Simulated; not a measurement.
The mean radii <r> (bohr) of the occupied orbitals of an atom or ion are listed with their occupations. Method: scalar-relativistic Kohn-Sham, BLYP, spin-unpolarised, spherical densities, finite nucleus; Fermi nuclear charge, rms radius of each element as measured or else 0.836 A^(1/3) + 0.57 fm; computed with a radial shooting solver on a logarithmic mesh with Libxc functionals.

orbital  occ.      <r>
1s          2  0.01033
2s          2  0.04335
2p          6  0.04306
3s          2   0.1129
3p          6   0.1216
3d         10   0.1120
4s          2   0.2410
4p          6   0.2683
4d         10   0.2770
4f         14   0.2639
5s          2   0.4785
5p          6   0.5508
5d         10   0.6250
6s          2   0.9996
6p          6    1.262
5f         14   0.7759
7s          1    2.751
6d          8    2.045

Name the element and its charge.

Answer. Z = 109, meitnerium, charge 0: Mt in [Rn] 5f14 6d8 7s1. The 1s radius gives Z: for a bare nucleus <r> = (2 gamma + 1)/(2Z) with gamma = sqrt(1 - (Z/c)^2), 0.01015 bohr for Z = 109, and screening makes it slightly larger (0.01033 here). The occupations add up to 109, and the charge is Z minus that.

Run time: the run behind this needed 0.18 s (wall time) on one thread (processor not recorded).
